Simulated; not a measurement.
Reaction (formal exchange of groups at the Si–S bond): `S[SiH2]BCCl` + CH₄ → `C[SiH2]BCCl` + H₂S

Program: an electronic-structure code. Geometries: PBE0-D4/def2-TZVP. ΔE: electronic, gas phase. CBS: MP2 limit from def2 TZ/QZ plus the TZ coupled-cluster correction, frozen cores. This one scheme is used for every species. Functionals use def2-TZVPP. B3LYP here is the variant with VWN-RPA as its local correlation; programs differ in this. Each species was taken in one conformer, which may not be the lowest. Close contacts that the SMILES don't draw, and that count in the energies: Cl···B 2.14 Å in `S[SiH2]BCCl`; Cl···B 2.17 Å in `C[SiH2]BCCl`.

`S[SiH2]BCCl`:

Z-matrix (Å, degrees):
```
Si
B 1 2.009
S 1 2.155 2 112.1
H 1 1.490 2 110.2 3 -114.2
H 1 1.489 2 113.1 3 125.2
Cl 2 2.137 1 108.7 3 -48.3
C 2 1.557 1 119.8 3 13.6
H 2 1.195 1 121.8 3 -172.2
H 3 1.344 1 94.6 2 60.0
H 7 1.086 2 121.2 1 163.1
H 7 1.087 2 120.4 1 8.8
```

CH₄:

Cartesian coordinates in Å:
```
C 0.000 0.000 0.000
H 1.062 -0.244 -0.017
H -0.144 1.019 -0.357
H -0.376 -0.084 1.019
H -0.542 -0.691 -0.645
```

`C[SiH2]BCCl`:

```xyz
13

C     1.530    0.435   -0.975
Si    0.174   -0.868   -0.930
B    -1.173   -0.563    0.532
C    -1.246    0.789    1.310
Cl   -0.135   -0.170    2.397
H     1.113    1.430   -1.148
H     2.080    0.457   -0.031
H     2.244    0.229   -1.776
H     0.793   -2.221   -0.813
H    -0.558   -0.850   -2.235
H    -2.005   -1.380    0.800
H    -0.691    1.662    0.977
H    -2.127    1.049    1.891
```

H₂S:

Z-matrix (Å, degrees):
```
S
H 1 1.341
H 1 1.341 2 92.3
```

| level | ΔE (eV) |
| --- | --- |
| PBE-D4 | 0.79 |
| r2SCAN-D4 | 0.79 |
| PBE0-D4 | 0.79 |
| r2SCAN | 0.79 |
| B3LYP | 0.73 |
| MP2/def2-QZVPP | 0.80 |
| HF/CBS(def2) | 0.70 |
| CCSD/CBS(def2) | 0.74 |

(1) What does CCSD(T)/CBS give? (Best estimate.)

Largest T1 diagnostic among the species: 0.012.

## Answers

(1) The calculation gave: +0.76 eV. The listed levels differ from it by 0.03, 0.03, 0.03, 0.03, -0.03, 0.04, -0.06, -0.02 eV.

The D4 term adds +0.04 eV with B3LYP and +0.02 eV with PBE0; it sums over pairs of atoms, weighted by their polarisabilities, and B3LYP, whose exchange is more repulsive, gets the larger term.

CCSD(T)/CBS has its own doubt, a few kJ/mol and more with outer-core shells, so smaller differences from it don't rank the levels.

Wall times of runs on species here (3 to 13 atoms): PBE-D4/def2-TZVPP single point (4 runs), 0.2 to 3.4 s each on 2 to 4 threads; PBE0-D4/def2-TZVPP single point (4 runs), 0.25 to 4.4 s each on 2 to 4 threads; r2SCAN-D4/def2-TZVPP single point (4 runs), 0.45 to 7 s each on 2 to 4 threads; CCSD(T)/def2-QZVPP single point (2 runs), 4.8 to 8 s each on 2 threads; MP2/def2-QZVPP single point (2 runs), 30 to 34 s each on 4 threads; CCSD(T)/def2-TZVPP single point (4 runs), 0.3 s to 3.6 min each on 2 to 4 threads. The processor was Arm Neoverse V1 (where recorded). Some hosts were shared with other jobs. The program was a development build.
